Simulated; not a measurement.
Reactions of C₂H₈O₄Si, SMILES `CCO[Si](O)(O)O`.

Gas-phase electronic energies from the program, PBE0-D4/def2-TZVP geometries. CBS: MP2 limit from def2 TZ/QZ plus the TZ coupled-cluster correction, frozen cores. This one scheme is used for every species. Functionals use def2-TZVPP. Triplets are unrestricted, without spin–orbit coupling. Elements past krypton have def2 core potentials. For Sn outer-core shells are correlated without core-valence functions, which leaves a few kJ/mol of doubt a bond. One conformer a species, not always the lowest.

```
                                                                                         reaction  r2SCAN-D4 (kJ/mol)  ωB97X-V (kJ/mol)  CCSD(T)/CBS(def2) (kJ/mol)
                                           `CCO[Si](O)(O)O` → `[CH2]` (triplet) + `CO[Si](O)(O)O`                 434               468                         457
`CCO[Si](O)(O)O` + `[CH3][Sn]([OH])([Cl])[Cl]` → `CC[O][Sn]([CH3])([Cl])[Cl]` + orthosilicic acid                  -1                 0                          -4
                                                   `CCO[Si](O)(O)O` → `O[SiH](O)O` + acetaldehyde                 205               205                         206
                                  `CCO[Si](O)(O)O` + `O[SiH2]S` → `O[SiH2]S[Si](O)(O)O` + ethanol                  40                45                          46
                                          `CCO[Si](O)(O)O` + `C=CS` → `C=CS[Si](O)(O)O` + ethanol                  56                60                          60
                                            `CCO[Si](O)(O)O` + `N#CO` → `COC#N` + `CO[Si](O)(O)O`                  59                57                          61
```

Largest T1 diagnostic: 0.014, for `N#CO`.

Wall times of runs on species here (3 to 15 atoms): PBE0-D4/def2-TZVPP single point (15 runs), 0.5 to 5 s each on 2 to 4 threads, plus one NVIDIA H100 GPU for 4 of the runs; PBE0-D4/def2-TZVP vibrational analysis (12 runs), 1.9 s to 4.1 min each on 2 to 4 threads, plus one NVIDIA H100 GPU for one of the runs. They ran on various AMD EPYC, Arm Neoverse and Intel Xeon processors (where recorded). Some hosts and some GPUs were shared, and the program was a development build.
